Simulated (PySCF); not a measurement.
Positional isomers: silole formyl+trifluoromethyl. Isolated molecules, 0 K electronic values unless said otherwise. One relaxed conformer stands for each flexible species; it need not be the lowest. Strings in code marks are SMILES.

The HOMO from two functionals at the same geometries (B3LYP-D3(BJ)/def2-SVP), both in PySCF: PBE-D3(BJ)/def2-TZVP and B3LYP-D3(BJ)/def2-TZVP. B3LYP has the VWN-RPA correlation part, as in Gaussian. 

```tsv
species	PBE-D3(BJ)/def2-TZVP (eV)
`O=CC1=C([SiH2]C=C1)C(F)(F)F` (O–C–C–C torsion 180°)	-6.31
`O=CC1=C[SiH2]C=C1C(F)(F)F` (O–C–C–C torsion 0°)	-6.18
`FC(F)(F)C1C=C[Si@@H](C=O)C=1` (O–C–Si–C torsion 129°)	-5.87
`FC(C1[Si@@H](C=CC=1)C=O)(F)F` (O–C–Si–C torsion 113°)	-5.87
```

Task: What does B3LYP-D3(BJ)/def2-TZVP give for each?

Result: 
- `O=CC1=C([SiH2]C=C1)C(F)(F)F` (O–C–C–C torsion 180°): -7.54
- `O=CC1=C[SiH2]C=C1C(F)(F)F` (O–C–C–C torsion 0°): -7.51
- `FC(F)(F)C1C=C[Si@@H](C=O)C=1` (O–C–Si–C torsion 129°): -7.04
- `FC(C1[Si@@H](C=CC=1)C=O)(F)F` (O–C–Si–C torsion 113°): -7.03
Over these rows, drawn at random from the members with no instability flagged (it was tested for open shells, ions and some series alone), PBE minus B3LYP-D3(BJ): mean +1.23 eV, from +1.16 eV to +1.33 eV.
